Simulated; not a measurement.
## Redistribution: C2H2ClF + C5H5Li → C2H3Cl + C5H4FLi

Gas-phase species: C2H2ClF (fluorochloroethylene) `C=C(F)Cl`, singlet; C5H5Li `[CH]12[CH]3[CH]4[CH]5[CH]1[Li]2345`, singlet; C2H3Cl `C=CCl`, singlet; C5H4FLi `F[C]12[CH]3[CH]4[CH]5[CH]1[Li]4532`, singlet. The partners trade F for H; both sit on C, so the bond types are kept.

Shapes, held fixed at every level: PBE0-D4/def2-TZVP. Programs: an electronic-structure code. Electronic energies: no zero-point or thermal term.

(1) Estimate ΔE of this reaction.

## Answers

(1) The highest level, CCSD(T)/def2-TZVPP, gives ΔE = +13.7 kJ/mol; the levels span +7.0 to +17.1. The column of differences is taken from that level and isn't an error. No measured value is set beside it here. Outer-core shells of Li are correlated, in sets that cover them unevenly. Sets without diffuse functions underbind ionic bonds of s-block metals.

```json
{"level": "HF/def2-SVP", "kind": "Hartree–Fock", "ΔE (kJ/mol)": "+7.0", "less CCSD(T)/def2-TZVPP": "-6.7"}
{"level": "PBE-D4/def2-TZVPP", "kind": "GGA", "ΔE (kJ/mol)": "+16.0", "less CCSD(T)/def2-TZVPP": "+2.3"}
{"level": "r2SCAN-D4/def2-TZVPP", "kind": "meta-GGA", "ΔE (kJ/mol)": "+17.1", "less CCSD(T)/def2-TZVPP": "+3.4"}
{"level": "B3LYP-D4/def2-TZVPP", "kind": "global hybrid", "ΔE (kJ/mol)": "+12.7", "less CCSD(T)/def2-TZVPP": "-1.0"}
{"level": "BHLYP-D4/def2-TZVPP", "kind": "global hybrid", "ΔE (kJ/mol)": "+11.2", "less CCSD(T)/def2-TZVPP": "-2.5"}
{"level": "r2SCAN0-D4/def2-TZVPP", "kind": "global hybrid", "ΔE (kJ/mol)": "+15.6", "less CCSD(T)/def2-TZVPP": "+1.9"}
{"level": "CCSD/def2-SVP", "kind": "coupled cluster or CI", "ΔE (kJ/mol)": "+13.7", "less CCSD(T)/def2-TZVPP": "0.0"}
{"level": "CCSD(T)/def2-TZVPP", "kind": "coupled cluster or CI", "ΔE (kJ/mol)": "+13.7", "less CCSD(T)/def2-TZVPP": "0.0"}
```

Cost: 31 timed runs behind this (inputs of 6 to 11 atoms) took 0.35 s to 1.7 min of wall time each (median 4.2 s), on 2 to 4 threads of Intel Xeon 6975P-C or Intel Xeon Platinum 8488C (where recorded), plus one NVIDIA H100 GPU for one of the runs. Among them: PBE-D4/def2-TZVPP single point (4 runs), 0.55 to 7.5 s each on 2 to 4 threads; PBE0-D4/def2-TZVP vibrational analysis (3 runs), 15 s to 1.7 min each on 2 to 4 threads. The times give a sense of scale, and aren't a controlled comparison. Some hosts and some GPUs were shared, so the times are rough. The program was a development build.
